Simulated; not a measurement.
Reactions of C3H7AlO, SMILES `C=[CH][Al]([CH3])[OH]`.

Isolated molecules relaxed with PBE0-D4/def2-TZVP; ΔE leaves out vibrations. CCSD(T)/CBS is the MP2 limit (def2-TZVPP, def2-QZVPP) plus CCSD(T) − MP2 in def2-TZVPP, frozen cores. This one scheme is used for every species. def2 core potentials past Kr. For Se, Sn outer-core shells are correlated without core-valence functions, which leaves a few kJ/mol of doubt a bond. Scalar relativity is left out up to krypton. One conformer a species, not always the lowest.

(1) Order these by ΔE at CCSD(T)/CBS, lowest first. (Estimate.)
A. `C=[CH][Al]([CH3])[OH]` + CH₄ → `C=[CH][Al]([CH3])[CH3]` + H₂O
B. `C=[CH][Al]([CH3])[OH]` → `C[C]1(C)[O][AlH]1`
C. `C=[CH][Al]([CH3])[OH]` → `C=CC[O][AlH2]`
D. `C=[CH][Al]([CH3])[OH]` + H₂ → `C=[CH][AlH][CH3]` + H₂O
E. `C=[CH][Al]([CH3])[OH]` + `[OH][Sn]([F])([F])[F]` → `C[O][Sn]([F])([F])[F]` + `C=[CH][AlH][OH]`
F. `C=[CH][Al]([CH3])[OH]` + H₂Se → `[CH3][Al]([OH])[SeH]` + `C=C`
G. `C=[CH][Al]([CH3])[OH]` → `C/[C]([AlH2])=C\O`
H. `C=[CH][Al]([CH3])[OH]` + `[AlH2][S][SiH3]` → `[CH3][Al]([OH])[AlH2]` + `C=CS[SiH3]`

Largest T1 diagnostic: 0.015, for `[OH][Sn]([F])([F])[F]`.

Answers

(1) F (-118.9 kJ/mol), E (+105.1 kJ/mol), D (+125.0 kJ/mol), C (+138.4 kJ/mol), A (+148.3 kJ/mol), H (+180.0 kJ/mol), B (+203.9 kJ/mol), G (+229.5 kJ/mol).

Wall-clock times of runs on species here (2 to 14 atoms): PBE0-D4/def2-TZVPP single point (18 runs), 0.05 to 12 s each; PBE0-D4/def2-TZVP vibrational analysis (17 runs), 0.15 s to 6.6 min each. They ran on 2 to 4 threads of various AMD EPYC, Arm Neoverse and Intel Xeon processors (where recorded). Some hosts were shared, and the program was a development build.
